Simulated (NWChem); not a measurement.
System: GaH3OF2; SMILES of its parts O.[F][GaH][F]

Here is an NWChem input.

```
start job
memory heap 200 mb stack 900 mb global 1100 mb
geometry units angstroms noautoz
  Ga    -0.290103     0.000404    -0.336989
  H     -0.776962     0.001204    -1.810758
  F     -0.309166    -1.460693     0.678779
  F     -0.304354     1.461563     0.678770
  O      1.821578    -0.003104    -0.097613
  H      1.861230    -0.782432     0.492736
  H      1.863845     0.776031     0.492735
end
basis spherical
  Ga library aug-pcseg-1
  H library aug-pcseg-1
  F library aug-pcseg-1
  O library aug-pcseg-1
end
dft
  xc pbe0
  iterations 150
  mulliken
end
task dft energy
```

Excerpt of the output:

```
             Northwest Computational Chemistry Package (NWChem) 7.3.0
             --------------------------------------------------------

 CS  symmetry detected

                             Geometry "geometry" -> ""
                             -------------------------

 Output coordinates in angstroms (scale by  1.889725989 to convert to a.u.)

  No.       Tag          Charge          X              Y              Z
 ---- ---------------- ---------- -------------- -------------- --------------
    1 Ga                  31.0000    -0.33389373    -0.34594140     0.00000000
    2 H                    1.0000    -0.79355940    -1.82841732     0.00000000
    3 F                    9.0000    -0.36923403     0.66934379    -1.46112997
    4 F                    9.0000    -0.36923403     0.66934379     1.46112997
    5 O                    8.0000     1.77302924    -0.06775916     0.00000000
    6 H                    1.0000     1.80312180     0.52324293    -0.77923259
    7 H                    1.0000     1.80312180     0.52324293     0.77923259

 Effective nuclear repulsion energy (a.u.)     315.7836359821

      Symmetry information
      --------------------

 Group name             Cs
 Group number              2
 Group order               2
 No. of unique centers     5

                                 NWChem DFT Module
                                 -----------------

 Summary of "ao basis" -> "ao basis" (spherical)
 ------------------------------------------------------------------------------
       Tag                 Description            Shells   Functions and Types
 ---------------- ------------------------------  ------  ---------------------
 Ga                       aug-pcseg-1               14       36   6s5p3d
 H                        aug-pcseg-1                5        9   3s2p
 F                        aug-pcseg-1                9       23   4s3p2d
 O                        aug-pcseg-1                9       23   4s3p2d

      Symmetry analysis of basis
      --------------------------

        a'         80
        a"         52

            General Information
            -------------------
          SCF calculation type: DFT
          Wavefunction type:  closed shell.
          No. of atoms     :     7
          No. of electrons :    60
           Alpha electrons :    30
            Beta electrons :    30
          Charge           :     0
          Spin multiplicity:     1
          Use of symmetry is: on ; symmetry adaption is: on
          Maximum number of iterations: 150
          AO basis - number of functions:   132
                     number of shells:    56
          Convergence on energy requested:  1.00D-06
          Convergence on density requested:  1.00D-05
          Convergence on gradient requested:  5.00D-04

              XC Information
              --------------
                         PBE0 Method XC Functional
                     Hartree-Fock (Exact) Exchange  0.250
          PerdewBurkeErnzerhof Exchange Functional  0.750
            Perdew 1991 LDA Correlation Functional  1.000 local
           PerdewBurkeErnz. Correlation Functional  1.000 non-local

             Grid Information
             ----------------
          Grid used for XC integration:  medium
          Radial quadrature: Mura-Knowles
          Angular quadrature: Lebedev.
          Tag              B.-S. Rad. Rad. Pts. Rad. Cut. Ang. Pts.
          ---              ---------- --------- --------- ---------
          Ga                  1.30      112          15.0       590
          H                   0.35       45          15.0       434
          F                   0.50       49          13.0       434
          O                   0.60       49          13.0       434
          Grid pruning is: on
          Number of quadrature shells:   300
          Spatial weights used:  Erf1

      Superposition of Atomic Density Guess
      -------------------------------------

 Sum of atomic energies:       -2197.89878000

      Non-variational initial energy
      ------------------------------

 Total energy =   -2198.320330
 1-e energy   =   -3696.340252
 2-e energy   =    1182.236286
 HOMO         =      -0.453388
 LUMO         =      -0.018769

      Symmetry analysis of molecular orbitals - initial
      -------------------------------------------------

  Numbering of irreducible representations:

     1 a'          2 a"

  Orbital symmetries:

     1 a'          2 a'          3 a'          4 a"          5 a'
     6 a'          7 a"          8 a'          9 a'         10 a'
    11 a"         12 a'         13 a'         14 a"         15 a'
    16 a'         17 a"         18 a'         19 a"         20 a'
    21 a'         22 a"         23 a"         24 a'         25 a'
    26 a"         27 a"         28 a'         29 a'         30 a'
    31 a'         32 a'         33 a"         34 a'         35 a'
    36 a"         37 a'         38 a'         39 a"         40 a'

     ---------------------------------------------
      Total Density - Mulliken Population Analysis
     ---------------------------------------------

    Atom       Charge   Shell Charges
 -----------   ------   -------------------------------------------------------
    1 Ga  31    29.17   2.00  2.00  2.00  0.58  0.24 -0.00  6.00  5.98  0.33  0.03  0.00 10.04 -0.07  0.04
    2 H    1     1.02   0.64  0.37 -0.01  0.00  0.02
    3 F    9     9.93   2.00  0.97  1.01 -0.02  3.65  2.22  0.10  0.00  0.01
    4 F    9     9.93   2.00  0.97  1.01 -0.02  3.65  2.22  0.10  0.00  0.01
    5 O    8     8.94   2.00  0.92  0.81  0.07  3.05  1.94  0.16  0.01 -0.00
    6 H    1     0.51   0.54 -0.09 -0.02  0.04  0.03
    7 H    1     0.51   0.54 -0.09 -0.02  0.04  0.03

   convergence    iter        energy       DeltaE   RMS-Dens  Diis-err
 ---------------- ----- ----------------- --------- --------- ---------
 d= 0,ls=0.0,diis     1  -2200.7658758008 -2.52D+03  1.54D-02  1.21D+00
 d= 0,ls=0.0,diis     2  -2200.6052566714  1.61D-01  7.58D-03  3.43D+00
 d= 0,ls=0.0,diis     3  -2200.8936710767 -2.88D-01  1.34D-03  2.14D-02
 d= 0,ls=0.0,diis     4  -2200.8945756631 -9.05D-04  5.55D-04  1.05D-02
 d= 0,ls=0.0,diis     5  -2200.8954866677 -9.11D-04  1.17D-04  3.72D-04
  Resetting Diis
 d= 0,ls=0.0,diis     6  -2200.8955204134 -3.37D-05  1.93D-05  1.03D-06
 d= 0,ls=0.0,diis     7  -2200.8955205304 -1.17D-07  6.99D-06  1.39D-07

         Total DFT energy =    -2200.895520530386
      One electron energy =    -3698.902063137004
           Coulomb energy =     1287.459891186175
    Exchange-Corr. energy =     -105.236984561638
 Nuclear repulsion energy =      315.783635982082

 Numeric. integr. density =       60.000016424075

                  Occupations of the irreducible representations
                  ----------------------------------------------

                     irrep           alpha         beta
                     --------     --------     --------
                     a'               20.0         20.0
                     a"               10.0         10.0

                       DFT Final Molecular Orbital Analysis
                       ------------------------------------

 Vector   28  Occ=2.000000D+00  E=-3.906821D-01  Symmetry=a'
              MO Center=  2.3D-01,  4.5D-01,  1.3D-13, r^2= 3.2D+00
   Bfn.  Coefficient  Atom+Function         Bfn.  Coefficient  Atom+Function
  ----- ------------  ---------------      ----- ------------  ---------------
    50      0.370229  3 F  px                73      0.370229  4 F  px
    96      0.352828  5 O  px                99      0.277975  5 O  px
    53      0.258373  3 F  px                76      0.258373  4 F  px
    51     -0.140442  3 F  py                74     -0.140442  4 F  py
    54     -0.104077  3 F  py                77     -0.104077  4 F  py

 Vector   29  Occ=2.000000D+00  E=-3.881616D-01  Symmetry=a"
              MO Center= -3.6D-01,  6.4D-01,  9.9D-14, r^2= 2.7D+00
   Bfn.  Coefficient  Atom+Function         Bfn.  Coefficient  Atom+Function
  ----- ------------  ---------------      ----- ------------  ---------------
    52      0.384890  3 F  pz                75      0.384890  4 F  pz
    51      0.284737  3 F  py                74     -0.284737  4 F  py
    55      0.273972  3 F  pz                78      0.273972  4 F  pz
    54      0.188066  3 F  py                77     -0.188066  4 F  py
    23      0.095150  1 Ga d -1              58      0.058918  3 F  pz

 Vector   30  Occ=2.000000D+00  E=-3.604392D-01  Symmetry=a'
              MO Center= -5.0D-01, -6.4D-01, -5.0D-14, r^2= 3.0D+00
   Bfn.  Coefficient  Atom+Function         Bfn.  Coefficient  Atom+Function
  ----- ------------  ---------------      ----- ------------  ---------------
    37      0.354835  2 H  s                 51      0.293050  3 F  py
    74      0.293050  4 F  py                 5      0.251063  1 Ga s
     4      0.217651  1 Ga s                 54      0.204566  3 F  py
    77      0.204566  4 F  py                14     -0.178167  1 Ga py
    38      0.163840  2 H  s                  3     -0.157257  1 Ga s

 Vector   31  Occ=0.000000D+00  E=-3.261358D-02  Symmetry=a'
              MO Center=  1.8D+00,  5.4D-01, -1.1D-15, r^2= 7.7D+00
   Bfn.  Coefficient  Atom+Function         Bfn.  Coefficient  Atom+Function
  ----- ------------  ---------------      ----- ------------  ---------------
    95      0.843576  5 O  s                116     -0.445876  6 H  s
   125     -0.445876  7 H  s                117     -0.416671  6 H  s
   126     -0.416671  7 H  s                 94      0.378160  5 O  s
     5     -0.353824  1 Ga s                 16     -0.218939  1 Ga px
    38      0.195621  2 H  s                  4     -0.192400  1 Ga s

 Vector   32  Occ=0.000000D+00  E=-8.477234D-03  Symmetry=a'
              MO Center= -1.1D+00, -5.1D-01, -2.2D-13, r^2= 8.3D+00
   Bfn.  Coefficient  Atom+Function         Bfn.  Coefficient  Atom+Function
  ----- ------------  ---------------      ----- ------------  ---------------
     5      0.740429  1 Ga s                 19     -0.432960  1 Ga px
    16     -0.362349  1 Ga px                17      0.265378  1 Ga py
    13     -0.247079  1 Ga px                38     -0.220888  2 H  s
     4      0.211393  1 Ga s                 20      0.208819  1 Ga py
    49     -0.207506  3 F  s                 72     -0.207506  4 F  s

 Vector   33  Occ=0.000000D+00  E= 8.719381D-03  Symmetry=a"
              MO Center=  2.1D-01, -5.4D-01,  2.9D-13, r^2= 1.7D+01
   Bfn.  Coefficient  Atom+Function         Bfn.  Coefficient  Atom+Function
  ----- ------------  ---------------      ----- ------------  ---------------
    21      0.710150  1 Ga pz               117     -0.560394  6 H  s
   126      0.560394  7 H  s                116     -0.183674  6 H  s
   125      0.183674  7 H  s                 15      0.130763  1 Ga pz
    28     -0.109340  1 Ga d -1              45      0.109645  2 H  pz
   104     -0.103682  5 O  pz                98     -0.103159  5 O  pz

     ---------------------------------------------
      Total Density - Mulliken Population Analysis
     ---------------------------------------------

    Atom       Charge   Shell Charges
 -----------   ------   -------------------------------------------------------
    1 Ga  31    29.45   2.00  2.00  2.00  0.70 -0.06  0.01  6.00  5.98  0.62  0.10  0.01 10.01  0.06  0.02
    2 H    1     1.02   0.71  0.31 -0.03  0.01  0.02
    3 F    9     9.79   2.00  0.94  1.02  0.03  3.40  2.18  0.21  0.00  0.01
    4 F    9     9.79   2.00  0.94  1.02  0.03  3.40  2.18  0.21  0.00  0.01
    5 O    8     8.79   2.00  0.90  0.84  0.17  2.95  1.78  0.14  0.01 -0.00
    6 H    1     0.58   0.66 -0.15 -0.02  0.05  0.03
    7 H    1     0.58   0.66 -0.15 -0.02  0.05  0.03

     -------------------------------------------
      Total Density - Lowdin Population Analysis
     -------------------------------------------

    Atom       Charge   Shell Charges
 -----------   ------   -------------------------------------------------------
    1 Ga  31    30.02   2.00  1.99  1.86  0.35  0.16  0.05  5.99  5.80  0.84  0.31  0.02  9.86  0.67  0.14
    2 H    1     1.07   0.59  0.33  0.05  0.02  0.08
    3 F    9     9.49   1.99  0.90  0.74  0.13  3.30  2.03  0.29  0.01  0.10
    4 F    9     9.49   1.99  0.90  0.74  0.13  3.30  2.03  0.29  0.01  0.10
    5 O    8     8.11   1.99  0.77  0.54  0.09  2.77  1.65  0.17  0.02  0.11
    6 H    1     0.91   0.49  0.08  0.02  0.13  0.18
    7 H    1     0.91   0.49  0.08  0.02  0.13  0.18

     Multipole analysis of the density
     ---------------------------------

     L   x y z        total         alpha         beta         nuclear
     -   - - -        -----         -----         ----         -------
     0   0 0 0     -0.000000    -30.000000    -30.000000     60.000000

     1   1 0 0      0.960354      0.480177      0.480177      0.000000
     1   0 1 0     -0.328880     -0.164440     -0.164440      0.000000
     1   0 0 1      0.000000      0.000000      0.000000      0.000000

     2   2 0 0    -20.866827    -78.625276    -78.625276    136.383724
     2   1 1 0      3.144399     -1.122033     -1.122033      5.388465
     2   1 0 1     -0.000000     -0.000000     -0.000000      0.000000
     2   0 2 0    -25.355989    -40.713930    -40.713930     56.071872
     2   0 1 1     -0.000000     -0.000000     -0.000000      0.000000
     2   0 0 2    -28.339742    -84.953046    -84.953046    141.566350
```

Level: PBE0/aug-pcseg-1. All runs use the structure optimised with B3LYP/6-31G* (spherical d).
